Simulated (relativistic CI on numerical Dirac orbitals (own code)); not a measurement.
Computed by Dirac-Coulomb-Breit CI, KLI orbitals optimised for each configuration, model QED (radiative potential, 1s self-energy scaled to tabulated hydrogen-like ionisation energies), unscaled Slater integrals (own radial code, finite nucleus).

The strongest absorption lines from the ground level of an ion, among the configurations computed and to levels below about 454 eV (vacuum wavelength in Å, gf): 72.180 (0.19), 74.003 (16), 77.674 (0.27), 83.963 (0.12), 93.121 (0.27), 100.61 (0.005).

(1) Which ion is it?
A. Cm XVII
B. Cm XIX
C. Cf XXI
D. Fm XXIII

## Answers

(1) B. Cm XIX has 78 electrons and the ground level 5s²5p⁶5d¹⁰ ¹S0; the strongest line goes to 5s²5p⁶5d⁹5f ¹P°1. The pattern of lines fixes the number of electrons, and along that sequence the line energies rise steadily with the charge (about as its square where n changes within one kind of shell, about linearly where n is kept but much faster in heavy ions where fine structure, which grows about as Z⁴, sets the gap, and irregularly where shells cross), which fixes Z. Configurations outside the model, such as inner-shell arrays, can give stronger lines. At this charge energies of transitions that change n are usually good to better than 1 %, and those within a shell (Δn = 0) to a few per cent.

LS names give the leading component of a level, which can be under half, so a name can repeat, a term be missing and a line seem to break the LS rules.

Timing: the run behind this took 1.4 s (wall time) on one thread of Arm Neoverse N1. The host was shared with other jobs, which can slow a run.
